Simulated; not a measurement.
Reactions of CH4OSn, SMILES `O=[CH][SnH3]`.

Isolated molecules relaxed with PBE0-D4/def2-TZVP; ΔE leaves out vibrations. CBS: MP2 limit from def2 TZ/QZ plus the TZ coupled-cluster correction, frozen cores. This one scheme is used for every species. DFT in def2-TZVPP. B3LYP here is the variant with VWN-RPA as its local correlation; programs differ in this. def2 core potentials past Kr. For Br, Sn outer-core shells are correlated without core-valence functions, which leaves a few kJ/mol of doubt a bond. Scalar relativity is left out up to krypton. Each species was taken in one conformer, which may not be the lowest.

```csv
reaction,ωB97X-V (kcal/mol),B3LYP-D4 (kcal/mol),ωB97M-V (kcal/mol),HF/CBS(def2) (kcal/mol)
`O=[CH][SnH3]` + NH₃ → `[NH2][SnH3]` + `C=O`,-4.1,-2.7,-3.5,-6.9
`O=[CH][SnH3]` + `OCF` → `FC[O][SnH3]` + `C=O`,-12.8,-11.6,-12.0,-15.2
`O=[CH][SnH3]` + `C=N` → `C=[N][SnH3]` + `C=O`,-4.3,-3.7,-3.8,-6.2
`O=[CH][SnH3]` + `COB(O)Br` → `O=[CH][SnH2][OH]` + `COBBr`,25.2,25.4,26.4,26.4
`O=[CH][SnH3]` + `CN[SiH]([SiH3])Cl` → `C[NH][SnH2][CH]=O` + `[SiH3][SiH2]Cl`,17.8,18.4,18.7,17.9
`O=[CH][SnH3]` + `OC=S` → `O=COC=S` + `[SnH4]`,-11.8,-10.0,-11.0,-13.1
`O=[CH][SnH3]` + `CC1=NC1` → `CC1=N[CH]1[SnH3]` + `C=O`,0.2,0.8,0.2,0.5
`O=[CH][SnH3]` + `NC(F)[SiH3]` → `O=CNC(F)[SiH3]` + `[SnH4]`,-17.9,-16.8,-17.0,-18.7
`O=[CH][SnH3]` + `OC(F)(F)F` → `FC(F)(F)[O][SnH3]` + `C=O`,-17.4,-16.3,-16.5,-20.1
`O=[CH][SnH3]` + `[SiH3]CO[SiH2]Cl` → `Cl[SiH2][O][SnH3]` + `O=CC[SiH3]`,-40.6,-38.5,-40.5,-43.7
```

**Question.** Give the CCSD(T)/CBS values in the same order. (An estimate is asked.)

**Answer.** The calculation gave: -4.2, -13.0, -4.9, 23.7, 16.3, -9.2, -1.4, -14.9, -17.2, -42.0 kcal/mol.

Largest T1 diagnostic: 0.018, for `O=COC=S`.

Wall-clock times of runs on species here (4 to 13 atoms): PBE0-D4/def2-TZVPP single point (26 runs), 0.35 to 7 s each; wB97X-V/def2-TZVPP single point (26 runs), 0.95 to 14 s each; PBE0-D4/def2-TZVP relaxation (26 runs), 2.4 s to 4.6 min each; PBE0-D4/def2-TZVP vibrational analysis (22 runs), 4 s to 6.6 min each. They ran on 2 to 4 threads of various AMD EPYC, Arm Neoverse and Intel Xeon processors (where recorded). Some hosts were shared, so the times are rough. The program was a development build.
